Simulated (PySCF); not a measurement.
**Substituent chemical shifts**

Parent skeleton `[F:1][SiH:2]1[CH2:3][CH2:4][C:5](=[S:6])[CH2:7]1`; one hydrogen on atom 4 is replaced by X. Hydrogens on one atom are averaged.

[PySCF 2.14: GFN2-xTB structure; shieldings: GIAO PBE0/pcSseg-1; fast rotation and ring inversion assumed for equivalent nuclei; one computed conformer; no solvent; non-relativistic]

δ = σ(ref) − σ, references computed at the same level: 19F vs CFCl3; TMS for 29Si, 13C, 1H; 33S vs CS2.

**Question.** Give δ (ppm) for X = iPr, SSiH3, allyl, CH2F, cPr, F, SH, CH2SiH3, SCH3.

**Answer.** 
```csv
X,SMILES,F1,Si2,C3,C4,C5,S6,C7,H(Si2),H(C3)
iPr,CC(C)[C@@H]1C[Si@H](F)CC1=S,-197.6,30.9,15.0,66.7,286.8,964.9,51.4,5.50,1.33
SSiH3,F[Si@@H]1CC(=S)[C@@H](S[SiH3])C1,-201.2,33.7,28.3,67.3,268.3,919.8,37.7,5.87,1.91
allyl,C=CC[C@@H]1C[Si@@H](F)CC1=S,-202.2,33.6,22.7,66.8,286.4,976.9,40.3,5.80,1.55
CH2F,FC[C@@H]1C[Si@@H](F)CC1=S,-191.1,27.3,22.6,68.5,285.4,998.8,44.1,5.58,1.50
cPr,F[Si@@H]1CC(=S)[C@@H](C2CC2)C1,-201.3,33.6,26.0,71.7,283.9,968.9,40.9,5.87,1.62
F,F[C@@H]1C[Si@@H](F)CC1=S,-200.3,27.7,28.7,104.4,275.8,1066.0,43.6,5.75,1.69
SH,F[Si@@H]1CC(=S)[C@H](S)C1,-192.8,32.7,29.3,59.9,275.2,996.4,39.6,5.51,1.84
CH2SiH3,F[Si@@H]1CC(=S)[C@@H](C[SiH3])C1,-202.3,31.6,31.5,64.6,283.4,1000.3,40.9,5.85,1.61
SCH3,CS[C@@H]1C[Si@@H](F)CC1=S,-200.0,34.8,24.6,68.8,265.8,912.8,36.1,5.79,1.75
```

**Question.** Which position responds most, and to which substituents?

**Answer.** S6: from 912.8 ppm with SCH3 to 1066.0 ppm with F.

Unscaled 19F shifts against computed CFCl3 carry errors that often reach 10 to 50 ppm.

Run times: 9 timed runs behind this (PBE0/pcSseg-1 NMR shielding; inputs of 14 to 23 atoms) needed 57 s to 2.4 min of wall time each (median 1.7 min), on one thread of Arm Neoverse N1. The hosts were shared, so the times are rough.
